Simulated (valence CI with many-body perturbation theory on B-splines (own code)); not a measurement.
Results of a calculation; reference values are marked as such.
**Rn65+: what each term of the Hamiltonian does**

Level of theory: valence CI with perturbative core correlation (CI+MBPT): three valence electrons over a frozen Dirac-Fock core [Ar], a basis of 9 s, 9 p, 10 d, 8 f, 5 g, 3 h, 1 i functions for each j, with the one-electron correlation potential Σ1 (screened to all orders), the two-electron term Σ2, the three-electron term Σ3, Breit, model QED; selected single and double excitations, second order for the rest (own B-spline code, finite nucleus).

The last digits are not significant, and no measured levels were compared; by estimate large intervals hold to a few tenths of a per cent, small ones and those within an open d or f shell to about a per cent. The list stops below the first excitations out of the core. Only levels of the ground parity were solved; by the run's estimate the other parity begins above the list, which can be wrong where configurations are misplaced.

Each rung adds one term. CI alone is the Dirac-Coulomb CI over the frozen core; QED comes last and gives the full result, which names the levels. Energies are above (3d3/2^3) J=3/2 on the same rung, in cm⁻¹.

Levels are named by their leading jj configuration (3d3/2^4 stands for four electrons in 3d with j = 3/2), which in mixed levels can hold well under half, so a name can repeat and another be missing. Letters in brackets count levels of one name in rising energy.

| Level | CI alone | + Σ1 | + Σ2 | + Σ3 | + Breit | Full |
| --- | --- | --- | --- | --- | --- | --- |
| (3d3/2^2 3d5/2) J=5/2 [a] | 1145440 | 1148600 | 1153570 | 1153670 | 1126250 | 1129330 |
| (3d3/2^2 3d5/2) J=3/2 | 1202040 | 1205190 | 1207240 | 1208380 | 1185100 | 1188170 |
| (3d3/2^2 3d5/2) J=9/2 | 1255310 | 1258490 | 1263580 | 1263470 | 1215160 | 1218230 |
| (3d3/2^2 3d5/2) J=7/2 | 1259210 | 1262410 | 1265760 | 1265780 | 1224340 | 1227440 |
| (3d3/2^2 3d5/2) J=1/2 | 1260310 | 1263490 | 1263260 | 1264750 | 1238110 | 1241180 |
| (3d3/2^2 3d5/2) J=5/2 [b] | 1503850 | 1507140 | 1504270 | 1504690 | 1479800 | 1482920 |

(1) How does the ionisation energy move along the ladder, and which term matters most?

## Answers

(1) CI alone 7448.0, + Σ1 7450.7, + Σ2 7457.1, + Σ3 7457.2, + Breit 7448.6, + QED 7449.0 eV. The largest step is Breit, -8.6 eV. NIST lists 7450 ± 30 eV (theoretical).

Time and hardware: the calculation behind this needed 36 s (wall time) on one thread of AMD EPYC 7B13 (Zen 3). The host was shared with other jobs, which can slow a run.
